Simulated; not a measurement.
The numbers below are computed, except where a source is named.
Th V, 86 electrons, occupied as [Xe] 4f14 5d10 6s1 6p6 5f1 (not the ground configuration). Code: a radial shooting solver on a logarithmic mesh with Libxc functionals. Model: scalar-relativistic Kohn-Sham, PBEsol, spin-polarised, spherical densities, point nucleus; open shells are filled with parallel spins first (spin-orbit coupling, left out, can overturn this in heavy ions).

X-ray form factor f0, the Fourier transform of the density (f0(0) = 86):

sin(theta)/lambda (1/angstrom),f0 (electrons)
0.05,85.140
0.1,82.737
0.15,79.239
0.2,75.189
0.25,71.047
0.3,67.099
0.4,60.141
0.5,54.262
0.6,49.133
0.8,40.707
1,34.351
1.25,28.232
1.5,23.390
2,17.043

The calculation behind this took 0.39 s of wall time on one thread of AMD EPYC 7R43. The host was shared with other jobs.
